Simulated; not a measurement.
Gas-phase electronic energies from the program, PBE0-D4/def2-TZVP geometries. CCSD(T)/CBS is the MP2 limit (def2-TZVPP, def2-QZVPP) plus CCSD(T) − MP2 in def2-TZVPP, frozen cores. DFT in def2-TZVPP. For Se outer-core shells are correlated without core-valence functions, which leaves a few kJ/mol of doubt a bond. Scalar relativity is left out up to krypton. One conformer a species, not always the lowest.

Consider the formal exchange of groups at the Se–C bond: `[F][Zn][CH2][SeH]` + `CC=C=N` → `CC([SeH])=C=N` + `[CH3][Zn][F]`.

(1) Is it downhill or uphill in electronic energy at CCSD(T)/CBS, and by how much? (Estimate.)

(2) What do these levels give: PBE-D4, r2SCAN, CCSD(T)/def2-TZVPP, MP2/def2-QZVPP, HF/CBS(def2), MP2/CBS(def2)? (Estimate.)

Largest T1 diagnostic among the species: 0.016.

Results:

(1) The calculation gave: Downhill: ΔE = -15.8 kJ/mol.

(2) Computed: PBE-D4 -23.2, r2SCAN -20.6, CCSD(T)/def2-TZVPP -18.1, MP2/def2-QZVPP -23.2, HF/CBS(def2) -5.5, MP2/CBS(def2) -22.3 kJ/mol.

In def2-TZVPP, CCSD(T) changes the Hartree–Fock value by −12.1 kJ/mol (the triples alone add −2.7 kJ/mol) and MP2 changes it by −18.6 kJ/mol. From PBE to PBE0 (25 % exact exchange), in def2-TZVPP and without D4, ΔE moves by +3.2 kJ/mol.

Wall times of runs on species here (6 to 10 atoms): PBE-D4/def2-TZVPP single point (4 runs), 0.95 to 2.9 s each; PBE0-D4/def2-TZVP vibrational analysis (3 runs), 15 s to 2.5 min each. They ran on 2 to 4 threads of Arm Neoverse V1 or Intel Xeon 6975P-C (where recorded). Some hosts were shared, so the times are rough. The program was a development build.
